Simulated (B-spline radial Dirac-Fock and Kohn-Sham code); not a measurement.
# Subshell photoionisation cross sections of Cm²⁺ against photon energy

System: curium as Cm²⁺, [Rn] 5f8.

Model: independent-particle photoionisation in a Dirac-Hartree-Slater potential with a Latter tail, all multipoles, thresholds from Dirac-Fock ΔSCF. Program: a radial atomic solver. Values are in kb; a dash marks an energy below the computed threshold.

| hν (eV) | 2p3/2 | 3s | 3d5/2 | 4d5/2 | 5d5/2 |
| --- | --- | --- | --- | --- | --- |
| 196 | – | – | – | – | 564 |
| 197 | – | – | – | – | 549 |
| 254 | – | – | – | – | 199 |
| 348 | – | – | – | – | 153 |
| 550 | – | – | – | – | 155 |
| 939 | – | – | – | 370 | 103 |
| 1070 | – | – | – | 347 | 88.6 |
| 1110 | – | – | – | 339 | 84.6 |
| 1200 | – | – | – | 321 | 76.3 |
| 2010 | – | – | – | 166 | 33.5 |
| 4120 | – | – | 235 | 39.2 | 7.64 |
| 4360 | – | – | 201 | 34.3 | 6.70 |
| 13600 | – | 3.28 | 6.32 | 1.47 | 0.300 |
| 21600 | 14.8 | 1.43 | 1.30 | 0.328 | 0.0680 |
| 68800 | 0.485 | 0.128 | 0.0180 | 0.00520 | 0.00111 |
| 80400 | 0.299 | 0.0901 | 0.00992 | 0.00290 | 0.000619 |
| 105000 | 0.130 | 0.0487 | 0.00358 | 0.00106 | 0.000228 |
| 122000 | 0.0812 | 0.0343 | 0.00202 | 0.000606 | 0.000130 |

At 122000 eV the multipoles beyond E1 give 38.7 % of 2p3/2, 12.9 % of 3s, 60.4 % of 3d5/2, 59.9 % of 4d5/2, 59.7 % of 5d5/2.

Run: 15 s of CPU time on 1 thread of Neoverse-N1 (shared host), peak memory 0.47 GiB.
